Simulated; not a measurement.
## Nudged elastic band run: FGaH₆Si

input.yaml

```yaml
crystal:
  periodic: [false, false, false]
  atoms:
    - { symbol: Ga, position_ang: [-1.014753, -0.081025, -1.734968] }
    - { symbol: F, position_ang: [0.743031, -0.134102, -1.779893] }
    - { symbol: H, position_ang: [-1.70807, -1.477096, -1.685444] }
    - { symbol: H, position_ang: [-1.628168, 1.346166, -1.872411] }
    - { symbol: H, position_ang: [-0.557955, 0.069745, 0.688105] }
    - { symbol: Si, position_ang: [0.749085, 0.068283, 1.412988] }
    - { symbol: H, position_ang: [1.540505, 1.232563, 0.974787] }
    - { symbol: H, position_ang: [1.443817, -1.203824, 1.141851] }
    - { symbol: H, position_ang: [0.432508, 0.179188, 2.855085] }
basis:
  gaussian: { orbitals: def2-SVP }
hamiltonian:
  xc: hf
neb:
  order_check: false
  images: 5
  f_tol: 0.2
  max_iterations: 60
  final_atoms:
    - { symbol: Ga, position_ang: [-1.01827163, -0.18622986, -0.40623827] }
    - { symbol: F, position_ang: [0.61489427, 0.0961018, -2.17208487] }
    - { symbol: H, position_ang: [-1.58378138, -1.55081514, -0.96181219] }
    - { symbol: H, position_ang: [-1.69896695, 1.15630769, -0.91050333] }
    - { symbol: H, position_ang: [0.46088813, 0.79771993, -2.72557996] }
    - { symbol: Si, position_ang: [0.5498119, -0.10037934, 1.47671211] }
    - { symbol: H, position_ang: [1.47507755, 1.05890435, 1.35147548] }
    - { symbol: H, position_ang: [1.38164732, -1.32812031, 1.58367622] }
    - { symbol: H, position_ang: [-0.18129921, 0.05640886, 2.7644548] }
  initial_path:
    images:
      - { positions_ang: [[-1.014753, -0.081025, -1.734968], [0.743031, -0.134102, -1.779893], [-1.70807, -1.477096, -1.685444], [-1.628168, 1.346166, -1.872411], [-0.557955, 0.069745, 0.688105], [0.749085, 0.068283, 1.412988], [1.540505, 1.232563, 0.974787], [1.443817, -1.203824, 1.141851], [0.432508, 0.179188, 2.855085]] }
      - { positions_ang: [[-1.03956504, -0.064379, -1.47180377], [0.75899664, -0.12193898, -1.83189107], [-1.74605509, -1.44640304, -1.53846428], [-1.6942673, 1.32551312, -1.7070802], [-0.13710879, 0.03430606, 0.21592107], [0.71854793, 0.06292139, 1.32286327], [1.55267434, 1.21524786, 1.10884609], [1.42563969, -1.19219938, 1.27021851], [0.16113763, 0.18682998, 2.63149038]] }
      - { positions_ang: [[-1.06437708, -0.047733, -1.20863954], [0.77496228, -0.10977596, -1.88388914], [-1.78404018, -1.41571009, -1.39148456], [-1.7603666, 1.30486025, -1.54174941], [0.28373741, -0.00113287, -0.25626285], [0.68801085, 0.05755977, 1.23273854], [1.56484368, 1.19793272, 1.24290519], [1.40746238, -1.18057476, 1.39858602], [-0.11023274, 0.19447195, 2.40789576]] }
      - { positions_ang: [[-1.08918912, -0.03108701, -0.94547531], [0.79092792, -0.09761295, -1.93588722], [-1.82202527, -1.38501713, -1.24450484], [-1.82646591, 1.28420737, -1.37641861], [0.70458362, -0.03657181, -0.72844678], [0.65747378, 0.05219816, 1.14261381], [1.57701302, 1.18061758, 1.37696428], [1.38928507, -1.16895014, 1.52695352], [-0.38160311, 0.20211393, 2.18430114]] }
      - { positions_ang: [[-1.06554996, -0.08280129, -0.76572963], [0.73225004, -0.03304136, -2.01461977], [-1.74261064, -1.44028313, -1.15027395], [-1.78396625, 1.24157414, -1.22111352], [0.62335179, 0.24152544, -1.39415784], [0.62158649, 0.00133899, 1.25397991], [1.54303453, 1.1400465, 1.36846801], [1.38673915, -1.22200686, 1.54586109], [-0.31483514, 0.15354558, 2.37768569]] }
      - { positions_ang: [[-1.04191079, -0.13451557, -0.58598395], [0.67357215, 0.03153022, -2.09335232], [-1.66319601, -1.49554913, -1.05604307], [-1.7414666, 1.19894092, -1.06580842], [0.54211996, 0.51962268, -2.0598689], [0.5856992, -0.04952017, 1.36534601], [1.50905604, 1.09947542, 1.35997175], [1.38419323, -1.27506358, 1.56476865], [-0.24806718, 0.10497722, 2.57107025]] }
      - { positions_ang: [[-1.01827163, -0.18622986, -0.40623827], [0.61489427, 0.0961018, -2.17208487], [-1.58378138, -1.55081514, -0.96181219], [-1.69896695, 1.15630769, -0.91050333], [0.46088813, 0.79771993, -2.72557996], [0.5498119, -0.10037934, 1.47671211], [1.47507755, 1.05890435, 1.35147548], [1.38164732, -1.32812031, 1.58367622], [-0.18129921, 0.05640886, 2.7644548]] }
```

Run as:

```bash
$ dft run input.yaml --threads 2 --pin off --max-ram 3072MiB --backend cpu --events-out ev --progress --plain --runs-dir out
```

Output, in part (warnings, iteration lines, the closing report on the highest movable image, with atoms numbered from 0):

```
NEB end point (image 0): max|allowed force component| = 1.612e-2 eV/Å (the criterion of neb.relax_end_points is 4.000e-2)
NEB end point (image 6): max|allowed force component| = 2.201e-2 eV/Å (the criterion of neb.relax_end_points is 4.000e-2)
NEB iter   1: max|band force component| = 1.532e2 eV/Å  barrier→ = 19.4424 eV  barrier← = 18.5101 eV  Δτ_max = 0.2000 Å  (214 SCF iters)
NEB iter   2: max|band force component| = 4.216e1 eV/Å  barrier→ = 5.2511 eV  barrier← = 4.3189 eV  Δτ_max = 0.2000 Å  (159 SCF iters)
NEB iter   3: max|band force component| = 2.400e1 eV/Å  barrier→ = 2.9339 eV  barrier← = 2.0017 eV  Δτ_max = 0.2000 Å  (149 SCF iters)
NEB iter   4: max|band force component| = 1.041e1 eV/Å  barrier→ = 2.3576 eV  barrier← = 1.4253 eV  Δτ_max = 0.1991 Å  (155 SCF iters)
NEB iter   5: max|band force component| = 3.589e0 eV/Å  barrier→ = 2.3476 eV  barrier← = 1.4154 eV  Δτ_max = 0.2000 Å  (144 SCF iters)
NEB iter   6: max|band force component| = 7.410e0 eV/Å  barrier→ = 2.3583 eV  barrier← = 1.4260 eV  Δτ_max = 0.1011 Å  (149 SCF iters)
NEB iter   7: max|band force component| = 1.378e0 eV/Å  barrier→ = 2.4310 eV  barrier← = 1.4987 eV  Δτ_max = 0.2000 Å  (145 SCF iters)
NEB iter   8: max|band force component| = 3.385e0 eV/Å  barrier→ = 2.5893 eV  barrier← = 1.6570 eV  Δτ_max = 0.1003 Å  (146 SCF iters)
NEB iter   9: max|band force component| = 3.949e0 eV/Å  barrier→ = 2.3965 eV  barrier← = 1.4642 eV  Δτ_max = 0.0501 Å  (145 SCF iters)
NEB iter  10: max|band force component| = 3.677e0 eV/Å  barrier→ = 2.2947 eV  barrier← = 1.3624 eV  Δτ_max = 0.1002 Å  (148 SCF iters)
NEB iter  11: max|band force component| = 3.051e0 eV/Å  barrier→ = 2.0360 eV  barrier← = 1.1037 eV  Δτ_max = 0.1992 Å  (144 SCF iters)
NEB iter  12: max|band force component| = 1.812e0 eV/Å  barrier→ = 1.2648 eV  barrier← = 0.3325 eV  Δτ_max = 0.2000 Å  (159 SCF iters)
NEB iter  13: max|band force component| = 2.254e0 eV/Å  barrier→ = 1.2147 eV  barrier← = 0.2824 eV  Δτ_max = 0.1005 Å  (149 SCF iters)
NEB iter  14: max|band force component| = 1.122e0 eV/Å  barrier→ = 1.1627 eV  barrier← = 0.2305 eV  Δτ_max = 0.2000 Å  (144 SCF iters)
NEB iter  15: max|band force component| = 3.077e-1 eV/Å  barrier→ = 1.0325 eV  barrier← = 0.1002 eV  CI = image 4  Δτ_max = 0.2000 Å  (150 SCF iters)
NEB iter  16: max|band force component| = 1.829e0 eV/Å  barrier→ = 1.1722 eV  barrier← = 0.2399 eV  CI = image 4  Δτ_max = 0.0995 Å  (144 SCF iters)
NEB iter  17: max|band force component| = 2.264e0 eV/Å  barrier→ = 1.2276 eV  barrier← = 0.2953 eV  CI = image 4  Δτ_max = 0.2000 Å  (146 SCF iters)
NEB iter  18: max|band force component| = 2.633e0 eV/Å  barrier→ = 1.4177 eV  barrier← = 0.4854 eV  CI = image 4  Δτ_max = 0.1994 Å  (143 SCF iters)
NEB iter  19: max|band force component| = 2.411e0 eV/Å  barrier→ = 1.5940 eV  barrier← = 0.6617 eV  CI = image 4  Δτ_max = 0.2000 Å  (139 SCF iters)
NEB iter  20: max|band force component| = 1.805e0 eV/Å  barrier→ = 1.9535 eV  barrier← = 1.0212 eV  CI = image 4  Δτ_max = 0.2000 Å  (144 SCF iters)
NEB iter  21: max|band force component| = 1.084e0 eV/Å  barrier→ = 2.4617 eV  barrier← = 1.5294 eV  CI = image 4  Δτ_max = 0.1022 Å  (143 SCF iters)
NEB iter  22: max|band force component| = 1.046e0 eV/Å  barrier→ = 2.5372 eV  barrier← = 1.6049 eV  CI = image 4  Δτ_max = 0.1011 Å  (136 SCF iters)
NEB iter  23: max|band force component| = 6.898e-1 eV/Å  barrier→ = 2.4090 eV  barrier← = 1.4767 eV  CI = image 4  Δτ_max = 0.0994 Å  (140 SCF iters)
NEB iter  24: max|band force component| = 4.268e-1 eV/Å  barrier→ = 2.2963 eV  barrier← = 1.3640 eV  CI = image 4  Δτ_max = 0.1290 Å  (139 SCF iters)
NEB iter  25: max|band force component| = 2.141e-1 eV/Å  barrier→ = 2.2524 eV  barrier← = 1.3201 eV  CI = image 4  Δτ_max = 0.0529 Å  (144 SCF iters)
NEB iter  26: max|band force component| = 2.017e-1 eV/Å  barrier→ = 2.2459 eV  barrier← = 1.3136 eV  CI = image 4  Δτ_max = 0.0284 Å  (139 SCF iters)
NEB iter  27: max|band force component| = 1.671e-1 eV/Å  barrier→ = 2.2375 eV  barrier← = 1.3052 eV  CI = image 4  Δτ_max = 0.0000 Å  (290 SCF iters)
Total energy: -62984.09336943 eV, -2314.6227391747 hartree
Atom 0 at    -1.203023     0.069466    -0.956827 Å, force     0.167365    -0.040397    -0.104903 eV/Å
Atom 1 at     0.459940    -0.712547    -1.498403 Å, force    -0.191694     0.113057    -0.065109 eV/Å
Atom 2 at    -2.325729    -1.022459    -0.919230 Å, force     0.000461    -0.030634     0.013065 eV/Å
Atom 3 at    -1.303915     1.485027    -1.634879 Å, force    -0.027859    -0.012867     0.011975 eV/Å
Atom 4 at     1.253198    -0.334729    -0.396424 Å, force     0.001270    -0.059342     0.150398 eV/Å
Atom 5 at     0.196477     0.196465     1.171677 Å, force     0.002026     0.015806     0.035591 eV/Å
Atom 6 at     0.815261     1.374319     1.830881 Å, force     0.009940    -0.011123    -0.012055 eV/Å
Atom 7 at     1.673663    -0.107124     0.316122 Å, force     0.045083     0.001686    -0.024631 eV/Å
Atom 8 at     0.434129    -0.948519     2.087182 Å, force    -0.006591     0.023813    -0.004331 eV/Å
Dipole moment:     0.192522     0.160988     0.633220 e Å
```

The run converged. The threshold of 0.2 eV/Å is loose, so the images may lie well off the minimum-energy path. Neighbouring images differ by up to 1.4 eV, so the band resolves the path poorly. The order of the stationary point at the top wasn't checked. The orbitals stay closed-shell, which can raise the energy where a bond breaks towards radicals; this wasn't checked here.

Final band (atoms are numbered from 1 in the order of the input):

```
image  path coordinate (Å)  energy (kcal/mol)  Ga1–F2 (Å)  H5–Si6 (Å)  Ga1–Si6 (Å)
    0                 0.00                0.0        1.76        1.49         3.61
    1                 1.45                0.9        1.75        1.49         3.95
    2                 2.90                1.3        1.75        1.49         4.04
    3                 4.35               18.7        1.77        1.46         3.22
    4                 5.80               51.6        1.92        1.96         2.55
    5                 8.13               21.9        2.45        3.43         2.46
    6                10.46               21.5        2.42        4.30         2.45
```

Run time: 2.2 min on 2 threads of AMD EPYC 7B13 (Zen 3), with other jobs on the host, peak memory 0.21 GiB.
